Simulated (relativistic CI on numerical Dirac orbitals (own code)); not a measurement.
**Fl⁸⁵⁺: sensitivity of the levels to the model**

Base calculation: Dirac-Coulomb-Breit CI, separate exchange-only KLI orbitals for each configuration, QED by a radiative potential, unscaled Slater integrals.

Configuration list (outside the closed core [Ar]): 3d¹⁰4s, 3d¹⁰4p, 3d¹⁰4d, 3d¹⁰4f, 3d¹⁰5s, 3d¹⁰5p, 3d⁹4s², 3d¹⁰5d, 3d¹⁰5f, 3d⁹4p², 3d¹⁰5g, 3d⁸4s4p², 3d⁹4s4p, 3d⁹4p4d, 3d¹⁰6s, 3d⁸4s4d², 3d¹⁰6p, 3d⁹4p4f, 3d¹⁰6d, 3d⁸4s4f², 3d⁹4d², 3d¹⁰6f, 3d⁹4s4d, 3d⁹4d4f, 3d¹⁰7s, 3d⁹4s4f, 3d⁹4f², 3d¹⁰8s, 3d⁸4s²4p, 3d⁸4s²4d, 3d⁹4s5s, 3d⁸4s²4f, 3d⁹4s5p, 3d⁸4s4p4d, 3d⁹4s5d, 3d⁸4s4p4f. Levels of other configurations are missing.

Variants: (1) configuration mixing switched off. Shifts of the energy above 3d¹⁰4s ²S1/2, in eV, for the lowest level and the first level of each name with at least 55 % of one term (blank where a level changes its place among those of its configuration and J or its character, or is not in the variant):

| Level | Base | Δ(1) |
| --- | --- | --- |
| 3d¹⁰4s ²S1/2 | 0.00 | 0.00 |
| 3d¹⁰4p ²P°1/2 | 214.27 | -2.07 |
| 3d¹⁰4p ²P°3/2 | 1305.46 | -2.60 |
| 3d¹⁰4d ²D3/2 | 1599.00 | -2.64 |
| 3d¹⁰4d ²D5/2 | 1791.25 | -2.84 |
| 3d¹⁰4f ²F°5/2 | 2086.52 | -3.03 |
| 3d¹⁰4f ²F°7/2 | 2148.80 | -3.12 |
| 3d¹⁰5s ²S1/2 | 3461.28 | -3.37 |
| 3d¹⁰5p ²P°1/2 | 3565.02 | -3.49 |
| 3d⁹4s² ²D5/2 | 4025.83 | +0.46 |
| 3d¹⁰5p ²P°3/2 | 4085.56 | -3.31 |
| 3d¹⁰5d ²D3/2 | 4228.40 | -3.35 |
| 3d¹⁰5d ²D5/2 | 4323.78 | -3.40 |
| 3d¹⁰5f ²F°5/2 | 4456.94 | -3.50 |
| 3d¹⁰5f ²F°7/2 | 4491.07 | -3.49 |
| 3d⁹4s² ²D3/2 | 4539.85 | +0.33 |
| 3d¹⁰5g ²G7/2 | 4564.77 | -3.32 |
| 3d¹⁰5g ²G9/2 | 4580.91 | -3.32 |
| 3d⁹4s4p ⁴F°3/2 | 4726.52 | -2.85 |
| 3d¹⁰6s ²S1/2 | 5191.10 | -3.33 |
| 3d¹⁰6p ²P°1/2 | 5248.79 | -3.44 |
| 3d⁹4s4p ⁴F°9/2 | 5307.53 | -2.89 |

At this charge energies of transitions that change n are usually good to better than 1 %, and those within a shell (Δn = 0) to a few per cent.

Ionisation energy from the two ground configurations alone: base 8629.01 eV.

LS names give the leading component of a level, which can be under half, so a name can repeat, a term be missing and a line seem to break the LS rules.

Run times: of two timed runs behind this, the shorter took 5.7 s of wall time and the longer 5.9 s, on one thread (processor not recorded).
